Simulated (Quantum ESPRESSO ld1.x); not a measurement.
Values are calculated unless marked as measured or tabulated.
Am56+, configuration [Kr] 4d3 (the NIST ground configuration).

Level of theory: scalar-relativistic Kohn-Sham, LDA (Slater exchange, VWN5 correlation), spin-polarised, spherical densities, point nucleus; open shells are filled with parallel spins first (ld1.x of Quantum ESPRESSO 7.5).

Energy parts (eV):
| part | energy |
|---|---|
| total | -760558.8 |
| kinetic | 921055.6 |
| electron-nucleus | -1813158.7 |
| Hartree | 141287.3 |
| exchange-correlation | -9743.1 |

Orbitals (lengths in bohr, moments of r in powers of bohr):
| orbital | occ. | eigenvalue (eV) | <r> |
|---|---|---|---|
| 1s up | 1 | -128666 | 0.01299 |
| 1s down | 1 | -128666 | 0.01299 |
| 2s up | 1 | -26862.0 | 0.05451 |
| 2s down | 1 | -26857.2 | 0.05451 |
| 2p up | 3 | -22596.8 | 0.05128 |
| 2p down | 3 | -22592.6 | 0.05128 |
| 3s up | 1 | -9049.47 | 0.1393 |
| 3s down | 1 | -9046.15 | 0.1393 |
| 3p up | 3 | -7865.74 | 0.1437 |
| 3p down | 3 | -7862.14 | 0.1436 |
| 3d up | 5 | -6924.60 | 0.1304 |
| 3d down | 5 | -6920.09 | 0.1303 |
| 4s up | 1 | -4220.55 | 0.2800 |
| 4s down | 1 | -4209.06 | 0.2800 |
| 4p up | 3 | -3787.25 | 0.2947 |
| 4p down | 3 | -3775.95 | 0.2948 |
| 4d up | 3 | -3413.71 | 0.2922 |
| 4d down | 0 | -3402.35 | 0.2924 |
| 5s up | 0 | -2425.05 | 0.4772 |
| 5s down | 0 | -2419.17 | 0.4780 |
| 5p up | 0 | -2226.70 | 0.5023 |
| 5p down | 0 | -2221.39 | 0.5032 |

The highest occupied level is 4d up at -3413.7 eV. For comparison, the ionisation energy in NIST's Atomic Spectra Database is 3479 eV (theoretical). In exact Kohn-Sham theory the highest level is minus the ionisation energy; the functional's error, spin-orbit coupling or QED terms that a run lacks, the filling of open shells and the uncertainty of a tabulated value can all part the two.

Beside tabulated values, note that scalar-relativistic runs lack spin-orbit coupling.

The run behind this took 0.89 s of wall time on one thread (processor not recorded).
